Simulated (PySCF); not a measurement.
CH₃Si, charge +1, singlet, geometry from GFN2-xTB (a state made from the parent by changing its charge); M062X/6-31G, IEF-PCM(dichloromethane) (PySCF).

The PySCF input:
```python
from pyscf import gto, scf, dft, solvent

mol = gto.M(
    atom='''
C    -1.084113   -0.013124   -0.007639
Si    0.783837    0.009489    0.005523
H    -1.476513   -0.631801   -0.824419
H    -1.501048    0.993739   -0.135159
H    -1.491473   -0.416039    0.928089
''',
    basis='6-31g',
    charge=1,
    spin=0,
    verbose=4,
)

mf = dft.RKS(mol)
mf.xc = 'm062x'
mf = mf.PCM()
mf.with_solvent.method = 'IEF-PCM'
mf.with_solvent.eps = 8.93
mf.with_solvent.lebedev_order = 41
mf.kernel()
mf.analyze()
```

Output, abridged:

```
PySCF version 2.14.0

[INPUT] verbose = 4
[INPUT] num. atoms = 5
[INPUT] num. electrons = 22
[INPUT] charge = 1
[INPUT] spin (= nelec alpha-beta = 2S) = 0
[INPUT] symmetry False subgroup None
[INPUT] Mole.unit = angstrom
[INPUT] Symbol           X                Y                Z      unit          X                Y                Z       unit  Magmom
[INPUT]  1 C     -1.084113000000  -0.013124000000  -0.007639000000 AA   -2.048676658081  -0.024800765659  -0.014435617866 Bohr   0.0
[INPUT]  2 Si     0.783837000000   0.009489000000   0.005523000000 AA    1.481237256301   0.017931611196   0.010436957386 Bohr   0.0
[INPUT]  3 H     -1.476513000000  -0.631801000000  -0.824419000000 AA   -2.790205189360  -1.193930855226  -1.557926121888 Bohr   0.0
[INPUT]  4 H     -1.501048000000   0.993739000000  -0.135159000000 AA   -2.836569619826   1.877894549299  -0.255413493270 Bohr   0.0
[INPUT]  5 H     -1.491473000000  -0.416039000000   0.928089000000 AA   -2.818475492183  -0.786199767138   1.753834029221 Bohr   0.0

nuclear repulsion = 42.2939169871105
number of shells = 18
number of NR pGTOs = 80
number of NR cGTOs = 28
basis = 6-31g
ecp = {}

******** <class 'pyscf.solvent._attach_solvent.PCMRKS'> ********
method = PCMRKS
initial guess = minao
damping factor = 0
level_shift factor = 0
DIIS = <class 'pyscf.scf.diis.CDIIS'>
diis_start_cycle = 1
diis_space = 8
diis_damp = 0
SCF conv_tol = 1e-09
SCF conv_tol_grad = None
SCF max_cycles = 50
direct_scf = True
direct_scf_tol = 1e-13
XC library pyscf.dft.libxc version 7.1.2
    S. Lehtola, C. Steigemann, M. J. T. Oliveira, and M. A. L. Marques,  SoftwareX 7, 1–5 (2018)
XC functionals = m062x
    Y. Zhao and D. G. Truhlar,  Theor. Chem. Acc. 120, 215 (2008)
    Y. Zhao and D. G. Truhlar,  Theor. Chem. Acc. 120, 215 (2008)
radial grids:
    Treutler-Ahlrichs [JCP 102, 346 (1995); DOI:10.1063/1.469408] (M4) radial grids

becke partition: Becke, JCP 88, 2547 (1988); DOI:10.1063/1.454033
pruning grids: <function nwchem_prune>
grids dens level: 3
symmetrized grids: False
atomic radii adjust function: <function treutler_atomic_radii_adjust>
small_rho_cutoff = 0
******** <class 'pyscf.solvent.pcm.PCM'> (In testing) ********

WARN: PCM is an experimental feature. It is still in testing.
Features and APIs may be changed in the future.

lebedev_order = 41 (590 grids per sphere)
eps = 8.93
frozen = False
Set gradient conv threshold to 3.16228e-05
Initial guess from minao.
tot grids = 62728
PCM E_diel = -0.000138801152679849
Solvent Energy = -0.000138801152679849
init E= -329.201853779551
  HOMO = -0.262853993263173  LUMO = -0.0950521246984878  gap/eV = 4.56612
PCM E_diel = -0.0925608086641831
Solvent Energy = -0.0925608086641831
cycle= 1 E= -329.026492224521  delta_E= 0.175  |g|= 0.269  |ddm|= 1.85
  HOMO = -0.406584073208566  LUMO = -0.177155594174972  gap/eV = 6.24307
PCM E_diel = -0.0899307823628468
Solvent Energy = -0.0899307823628468
cycle= 2 E= -329.04446439333  delta_E= -0.018  |g|= 0.205  |ddm|= 0.771
  HOMO = -0.406281349681761  LUMO = -0.153396365378527  gap/eV = 6.88135
PCM E_diel = -0.0896838692826061
Solvent Energy = -0.0896838692826061
cycle= 3 E= -329.056857971111  delta_E= -0.0124  |g|= 0.0399  |ddm|= 0.219
  HOMO = -0.392126182980376  LUMO = -0.140953540622287  gap/eV = 6.83476
PCM E_diel = -0.0898072529558202
Solvent Energy = -0.0898072529558202
cycle= 4 E= -329.057269427172  delta_E= -0.000411  |g|= 0.00382  |ddm|= 0.0369
  HOMO = -0.392868626091617  LUMO = -0.141707697071362  gap/eV = 6.83444
PCM E_diel = -0.08979479361899
Solvent Energy = -0.08979479361899
cycle= 5 E= -329.05727781643  delta_E= -8.39e-06  |g|= 0.000546  |ddm|= 0.00984
  HOMO = -0.392886011117181  LUMO = -0.141748689642993  gap/eV = 6.83379
PCM E_diel = -0.0897992736588269
Solvent Energy = -0.0897992736588269
cycle= 6 E= -329.057278197869  delta_E= -3.81e-07  |g|= 7.9e-05  |ddm|= 0.00223
  HOMO = -0.392888510376417  LUMO = -0.141751793850076  gap/eV = 6.83378
PCM E_diel = -0.0897999823728899
Solvent Energy = -0.0897999823728899
cycle= 7 E= -329.057278204262  delta_E= -6.39e-09  |g|= 6.97e-06  |ddm|= 0.000304
  HOMO = -0.392888303844096  LUMO = -0.14175175158337  gap/eV = 6.83377
PCM E_diel = -0.0898000345560203
Solvent Energy = -0.0898000345560203
cycle= 8 E= -329.057278204293  delta_E= -3.13e-11  |g|= 3.69e-07  |ddm|= 2.36e-05
  HOMO = -0.392888404985695  LUMO = -0.141751870316402  gap/eV = 6.83377
PCM E_diel = -0.0898000337922849
Solvent Energy = -0.0898000337922849
Extra cycle  E= -329.057278204294  delta_E= -4.55e-13  |g|= 8.43e-08  |ddm|= 1.28e-06
converged SCF energy = -329.057278204294
**** SCF Summaries ****
Total Energy =                        -329.057278204293652
Nuclear Repulsion Energy =              42.293916987110528
One-electron Energy =                 -531.173051055781571
Two-electron Energy =                  159.911655898169670
Two-electron Coulomb Energy =          186.985077526390086
DFT Exchange-Correlation Energy =      -27.073421628220423
HOMO-LUMO gap [eV] =                     6.833773188611238
**** MO energy ****
MO #1   energy= -67.1929284573015  occ= 2
MO #2   energy= -10.5839566281136  occ= 2
MO #3   energy= -5.72984696895405  occ= 2
MO #4   energy= -4.03520373434053  occ= 2
MO #5   energy= -4.03520361438302  occ= 2
MO #6   energy= -4.02824139309141  occ= 2
MO #7   energy= -0.857895848830736 occ= 2
MO #8   energy= -0.601418905589328 occ= 2
MO #9   energy= -0.523552409660325 occ= 2
MO #10  energy= -0.523528314015509 occ= 2
MO #11  energy= -0.392888404985695 occ= 2
MO #12  energy= -0.141751870316402 occ= 0
MO #13  energy= -0.141750943922778 occ= 0
MO #14  energy= 0.0451814078651926 occ= 0
MO #15  energy= 0.140755868452197  occ= 0
MO #16  energy= 0.159181238147671  occ= 0
MO #17  energy= 0.159201195437407  occ= 0
MO #18  energy= 0.223699925032332  occ= 0
MO #19  energy= 0.254590347734166  occ= 0
 ** Mulliken pop on meta-lowdin orthogonal AOs  **
 ** Mulliken pop  **
pop of  0 C 1s            1.99993
pop of  0 C 2s            1.07032
pop of  0 C 3s            0.00128
pop of  0 C 2px           1.17545
pop of  0 C 2py           1.16817
pop of  0 C 2pz           1.16818
pop of  0 C 3px           0.00290
pop of  0 C 3py           0.00068
pop of  0 C 3pz           0.00068
pop of  1 Si 1s           2.00000
pop of  1 Si 2s           1.99987
pop of  1 Si 3s           1.82413
pop of  1 Si 4s           0.00933
pop of  1 Si 2px          1.99998
pop of  1 Si 2py          1.99994
pop of  1 Si 2pz          1.99994
pop of  1 Si 3px          0.96778
pop of  1 Si 3py          0.08085
pop of  1 Si 3pz          0.08077
pop of  1 Si 4px          0.01800
pop of  1 Si 4py          0.00141
pop of  1 Si 4pz          0.00141
pop of  2 H 1s            0.80038
pop of  2 H 2s            0.00929
pop of  3 H 1s            0.80037
pop of  3 H 2s            0.00929
pop of  4 H 1s            0.80035
pop of  4 H 2s            0.00929
 ** Mulliken atomic charges  **
charge of    0C =     -0.58761
charge of    1Si =      1.01658
charge of    2H =      0.19033
charge of    3H =      0.19034
charge of    4H =      0.19036

WARN: System has nonzero charge 1; the dipole moment is origin-dependent.
Location of origin: [0. 0. 0.]

Dipole moment(X, Y, Z, Debye):  0.86072,  0.01036,  0.00638
```
